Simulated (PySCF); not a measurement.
CCl₃, SMILES Cl[C](Cl)Cl (connectivity only; charge and spin as stated), charge +1, multiplicity 1. Heavy atoms are numbered as in [Cl:1][C:2]([Cl:3])[Cl:4].

The structure is a stationary point at TPSSh-D3(BJ)/def2-SVP. The spin state was assumed, not searched. The isomer is the one that the SMILES or the coordinates give; other isomers of the formula were not compared.

Method: PySCF with B3LYP/def2-TZVPD.

Mulliken values depend strongly on the basis, most of all with diffuse functions as here. ESP charges are fitted to the potential on shells at 1.4 to 2.0 van der Waals radii. Atomic charges (e), one atom of each kind:

| atom | meta-Löwdin | Mulliken | ESP fit | IAO |
|---|---|---|---|---|
| Cl1 | 0.31 | 0.10 | 0.40 | … |
| C2 | 0.07 | 0.71 | -0.17 | … |

Question: What belongs in the gaps? (Estimate from the structure and the level; the computed values follow.)

Answer: 
- Cl1, IAO: 0.33
- C2, IAO: 0.00
